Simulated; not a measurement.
The numbers below are computed, except where a source is named.
Pt3+, 75 electrons, occupied as [Xe] 4f14 5d7 (the NIST ground configuration).

Code: a radial shooting solver on a logarithmic mesh with Libxc functionals. Model: Dirac Kohn-Sham, PBEsol, spin-unpolarised, spherical densities, finite nucleus; open shells are shared between the two j in proportion to 2j + 1; Fermi nuclear charge, rms radius 5.427 fm.

Energy parts (hartree):
part                       energy
total                 -18435.4496
kinetic                21077.4317
electron-nucleus      -46250.9886
Hartree                 7088.9153
exchange-correlation    -350.8080

Orbitals (lengths in bohr, moments of r in powers of bohr; <r^-3> diverges for s and p1/2; r(90%) holds 90 % of the orbital's charge):
orbital	occ.	eigenvalue (hartree)	<r^-3>	r(90%)	small-component weight
1s1/2	2	-2876.742	-	0.0313	8.74e-02
2s1/2	2	-506.1051	-	0.112	2.00e-02
2p1/2	2	-485.3158	-	0.0984	2.01e-02
2p3/2	4	-421.8168	19610	0.110	1.79e-02
3s1/2	2	-119.8622	-	0.275	6.66e-03
3p1/2	2	-110.4905	-	0.266	6.61e-03
3p3/2	4	-96.53370	4533	0.288	5.97e-03
3d3/2	4	-80.85758	790.4	0.261	5.86e-03
3d5/2	6	-77.84802	659.0	0.267	5.69e-03
4s1/2	2	-26.76527	-	0.596	2.24e-03
4p1/2	2	-22.78390	-	0.608	2.15e-03
4p3/2	4	-19.45643	1083	0.656	1.91e-03
4d3/2	4	-12.91881	168.6	0.690	1.71e-03
4d5/2	6	-12.29988	137.4	0.707	1.65e-03
4f5/2	6	-3.94525	27.98	0.827	1.27e-03
4f7/2	8	-3.81817	26.60	0.839	1.24e-03
5s1/2	2	-5.02465	-	1.36	5.56e-04
5p1/2	2	-3.74575	-	1.49	4.75e-04
5p3/2	4	-3.18504	179.6	1.63	4.04e-04
5d3/2	2.8	-1.46145	16.95	2.21	2.38e-04
5d5/2	4.2	-1.40081	13.51	2.28	2.24e-04

The highest occupied level is 5d5/2 at -38.118 eV. The electron density at the nucleus is 1.972e+06 e/bohr^3. For comparison, the ionisation energy in NIST's Atomic Spectra Database is 43 eV (theoretical). In exact Kohn-Sham theory the highest level is minus the ionisation energy, but local and semilocal functionals leave it too shallow, through self-interaction and a potential that decays too fast; potentials with the right tail come closer.

Beside tabulated values, note that spin-unpolarised runs miss the spin-polarisation part of the exchange energy of open shells.

Timing: the calculation behind this took 0.16 s of wall time on one thread of Intel Xeon Platinum 8375C. The host was shared with other jobs, which can slow a run.
